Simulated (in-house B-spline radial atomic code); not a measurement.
A radial electron density 4πr²n(r) was computed for an atom or ion in its tabulated ground configuration with an all-electron radial atomic-structure program (B-spline basis); method: Dirac-Hartree-Fock, average of configuration. Columns: r (bohr), 4πr²n(r) (electrons per bohr), bar.

```
0.000349    3.922 #
0.000432    5.415 #
0.000536    7.456 ##
0.000664    10.18 ###
0.000823    13.81 ####
 0.00102    18.59 #####
 0.00126     24.7 ######
 0.00157    32.81 #########
 0.00194    42.57 ###########
  0.0024    54.44 ##############
 0.00298    68.53 ##################
 0.00369    83.97 ######################
 0.00457    99.93 ##########################
 0.00567    114.9 ##############################
 0.00702    126.5 #################################
  0.0087    132.7 ###################################
  0.0108    132.3 ###################################
  0.0134    126.4 #################################
  0.0166    119.3 ###############################
  0.0205    117.6 ###############################
  0.0254    126.7 #################################
  0.0315    145.9 ######################################
  0.0391    164.2 ###########################################
  0.0484    167.2 ############################################
    0.06      152 ########################################
  0.0743      136 ####################################
  0.0921    140.7 #####################################
   0.114    158.7 ##########################################
   0.141    155.5 #########################################
   0.175      121 ################################
   0.217    96.38 #########################
   0.269    106.1 ############################
   0.333    112.5 ##############################
   0.413    85.02 ######################
   0.512    50.16 #############
   0.634    35.55 #########
   0.786    31.18 ########
   0.974    22.81 ######
    1.21    12.49 ###
     1.5    5.544 #
    1.85    2.054 #
     2.3   0.5118 
    2.85  0.07318 
    3.53 0.004804 
    4.37 0.0001176 
    5.41 8.464e-07
```

Question: Which atom or ion is it?
A. Fr8+
B. Ra8+
C. Ra7+
D. Pa9+

Answer: B. The area under the curve, ∫4πr²n dr = ∫r·4πr²n d(ln r) on this logarithmic grid, is 80 electrons, which only this option has. The configuration is [Xe] 4f14 5d10 6s2.

Timing: a run of the calculation behind this took 1.6 s of wall time on one thread (processor not recorded).
